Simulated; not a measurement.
Reactions of CH8AlBGe, SMILES `C[B]([AlH2])[GeH3]`.

Calculated with an electronic-structure code (gas phase, PBE0-D4/def2-TZVP geometries, no zero-point term in ΔE). CBS: MP2 limit from def2 TZ/QZ plus the TZ coupled-cluster correction, frozen cores. This one scheme is used for every species. For Ge, Se outer-core shells are correlated without core-valence functions, which leaves a few kJ/mol of doubt a bond. Scalar relativity is left out up to krypton. Each species was taken in one conformer, which may not be the lowest.

(1) Order these by ΔE at CCSD(T)/CBS, lowest first. (Estimate.)
A. `C[B]([AlH2])[GeH3]` + `N=CO` → `N=C[O][AlH2]` + `C[BH][GeH3]`
B. `C[B]([AlH2])[GeH3]` + H₂Se → `[GeH3][SeH]` + `C[BH][AlH2]`
C. `C[B]([AlH2])[GeH3]` + `[NH2][GeH3]` → `C[BH][AlH2]` + `[GeH3][NH][GeH3]`
D. `C[B]([AlH2])[GeH3]` + `SS` → `S[S][GeH3]` + `C[BH][AlH2]`
E. `C[B]([AlH2])[GeH3]` + `CC(F)Cl` → `C[C](F)(Cl)[GeH3]` + `C[BH][AlH2]`
F. `C[B]([AlH2])[GeH3]` + CH₄ → `C[B](C)[GeH3]` + `[AlH3]`
G. `C[B]([AlH2])[GeH3]` → `C[BH][AlH2]` + `[GeH2]`
H. `C[B]([AlH2])[GeH3]` + H₂Se → `C[B]([GeH3])[SeH]` + `[AlH3]`

Largest T1 diagnostic: 0.015, for `N=C[O][AlH2]`.

Results:

(1) A (-147.0 kJ/mol), H (-122.6 kJ/mol), B (-50.2 kJ/mol), D (-40.9 kJ/mol), F (-25.0 kJ/mol), C (-2.7 kJ/mol), E (+34.3 kJ/mol), G (+174.9 kJ/mol).

Wall-clock times of runs on species here: PBE0-D4/def2-TZVP vibrational analysis (15 runs), 1.7 s to 3.4 min each. They ran on 2 to 4 threads of various AMD EPYC, Arm Neoverse and Intel Xeon processors (where recorded). Some shared hosts; development build.
